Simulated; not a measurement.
Species: Mt VIII. Configuration: [Rn] 5f(5/2: 5, 7/2: 8) 6d(3/2: 3, 5/2: 0) (not the ground configuration).

All-electron calculation, Dirac Kohn-Sham, PBE, spin-unpolarised, spherical densities, finite nucleus; Fermi nuclear charge, rms radius 6.02 fm (estimated from 0.836 A^(1/3) + 0.57 fm). Program: a radial shooting solver on a logarithmic mesh with Libxc functionals.

Energy parts (hartree):
| part | energy |
|---|---|
| total | -43937.4570 |
| kinetic | 60881.6961 |
| electron-nucleus | -119611.3012 |
| Hartree | 15453.4713 |
| exchange-correlation | -661.3232 |

Orbitals (lengths in bohr, moments of r in powers of bohr; <r^-3> diverges for s and p1/2; r(90%) holds 90 % of the orbital's charge):
\begin{tabular}{lrrrrrr}
orbital & occ. & eigenvalue (hartree) & <r^4> & r(90%) & <r^-3> & <r^2> \\ \hline
1s1/2 & 2 & -6537.028 & 7.436e-08 & 0.0196 & - & 0.0001552 \\
2s1/2 & 2 & -1313.304 & 9.093e-06 & 0.0684 & - & 0.002214 \\
2p1/2 & 2 & -1278.250 & 4.808e-06 & 0.0579 & - & 0.001442 \\
2p3/2 & 4 & -936.6370 & 0.00001328 & 0.0751 & 66680 & 0.002591 \\
3s1/2 & 2 & -351.6053 & 0.0003261 & 0.167 & - & 0.01456 \\
3p1/2 & 2 & -334.5339 & 0.0002646 & 0.159 & - & 0.01276 \\
3p3/2 & 4 & -252.4726 & 0.0005503 & 0.190 & 17880 & 0.01873 \\
3d3/2 & 4 & -225.6197 & 0.0003331 & 0.168 & 3234 & 0.01375 \\
3d5/2 & 6 & -211.1115 & 0.0004025 & 0.177 & 2204 & 0.01528 \\
4s1/2 & 2 & -101.2523 & 0.006165 & 0.345 & - & 0.06564 \\
4p1/2 & 2 & -92.96911 & 0.005973 & 0.343 & - & 0.06386 \\
4p3/2 & 4 & -69.85218 & 0.01124 & 0.402 & 5173 & 0.08819 \\
4d3/2 & 4 & -56.90676 & 0.01077 & 0.399 & 910.2 & 0.08417 \\
4d5/2 & 6 & -53.06349 & 0.01258 & 0.415 & 598.8 & 0.09119 \\
4f5/2 & 6 & -36.04701 & 0.01057 & 0.399 & 161.3 & 0.07898 \\
4f7/2 & 8 & -34.92939 & 0.01137 & 0.406 & 146.9 & 0.08209 \\
5s1/2 & 2 & -28.04340 & 0.09160 & 0.674 & - & 0.2568 \\
5p1/2 & 2 & -24.40228 & 0.1011 & 0.692 & - & 0.2677 \\
5p3/2 & 4 & -17.92610 & 0.1898 & 0.810 & 1443 & 0.3670 \\
5d3/2 & 4 & -12.60173 & 0.2582 & 0.877 & 227.1 & 0.4195 \\
5d5/2 & 6 & -11.66514 & 0.3046 & 0.914 & 146.3 & 0.4555 \\
5f5/2 & 5 & -5.45710 & 0.7128 & 1.13 & 28.17 & 0.6545 \\
5f7/2 & 8 & -5.26881 & 0.7811 & 1.16 & 25.19 & 0.6845 \\
6s1/2 & 2 & -7.52481 & 1.616 & 1.38 & - & 1.078 \\
6p1/2 & 2 & -6.24190 & 2.140 & 1.49 & - & 1.231 \\
6p3/2 & 4 & -4.88479 & 4.251 & 1.76 & 291.9 & 1.740 \\
6d3/2 & 3 & -3.31480 & 9.154 & 2.15 & 35.04 & 2.516 \\
6d5/2 & 0 & -3.17165 & 10.72 & 2.23 & 22.45 & 2.727 \\
\end{tabular}

The highest occupied level is 6d3/2 at -90.200 eV. The density falls to 0.001 e/bohr^3 at r = 2.92 bohr.

The calculation behind this took 0.25 s (wall time) on one thread (processor not recorded).
